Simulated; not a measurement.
Reactions of CH9NSi2 (`C[SiH2][SiH2]N`).

Gas-phase electronic energies from the program, PBE0-D4/def2-TZVP geometries. CBS: MP2 limit from def2 TZ/QZ plus the TZ coupled-cluster correction, frozen cores. This one scheme is used for every species. DFT in def2-TZVPP. Open shells (•) are unrestricted, without spin–orbit coupling. Elements past krypton have def2 core potentials. For Ga, Sn outer-core shells are correlated without core-valence functions, which leaves a few kJ/mol of doubt a bond. Scalar relativity is left out up to krypton. One conformer a species, not always the lowest.

```csv
reaction,ωB97X-V (kJ/mol),CCSD(T)/CBS(def2) (kJ/mol)
`C[SiH2][SiH2]N` → `C[SiH2]N[SiH3]`,-64,-67
`C[SiH2][SiH2]N` → `N[SiH3]` + `C[SiH]`,240,228
`C[SiH2][SiH2]N` + `C#CC` → `C#CC[SiH2]C` + `N[SiH3]`,-4,-6
`C[SiH2][SiH2]N` + `[OH][Al]([SH])[CH2]F` → `C[SiH2][SiH2]CF` + `[NH2][Al]([OH])[SH]`,-55,-57
`C[SiH2][SiH2]N` + `[CH3][SnH3]` → `[CH3][SnH2][CH3]` + `N[SiH2][SiH3]`,14,7
`C[SiH2][SiH2]N` + CH₃NH₂ → `CN[SiH2][SiH2]N` + CH₄,-50,-50
`C[SiH2][SiH2]N` + `CO[SiH](Cl)SC` → `CS[SiH2][SiH2]N` + `CO[SiH](C)Cl`,-11,-11
`C[SiH2][SiH2]N` + `S[SiH2][GaH2]` → `C[SiH2]S[SiH2][GaH2]` + `N[SiH3]`,-75,-81
`C[SiH2][SiH2]N` → `CN[SiH2][SiH3]`,75,79
`C[SiH2][SiH2]N` → `C[SiH2]`• + `N[SiH2]`•,329,327
```

Largest T1 diagnostic: 0.015, for `N[SiH2]`•.

Wall times of runs on species here: PBE0-D4/def2-TZVP vibrational analysis (18 runs), 1.7 s to 4 min each. They ran on 2 to 4 threads of various AMD EPYC, Arm Neoverse and Intel Xeon processors (where recorded), plus one NVIDIA H100 GPU for one of the runs. Some shared hosts and GPUs; development build.
